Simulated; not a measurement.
The mean radii <r> (bohr) of the occupied orbitals of an atom or ion are listed with their occupations. Method: non-relativistic Kohn-Sham, LDA (Slater exchange, Perdew-Wang correlation), spin-unpolarised, spherical densities, point nucleus; computed with a radial shooting solver on a logarithmic mesh with Libxc functionals.

| orbital | occ. | <r> |
|---|---|---|
| 1s | 2 | 0.01604 |
| 2s | 1 | 0.06471 |

Name the element and its charge.

Answer. Z = 94, plutonium, charge +91: Pu91+ in [He] 2s1. The 1s radius gives Z: for a bare nucleus <r> = 1.5/Z, 0.01596 bohr for Z = 94, and screening makes it slightly larger (0.01604 here). The occupations add up to 3, and the charge is Z minus that.

Run time: the run behind this took 0.02 s on one thread (processor not recorded).
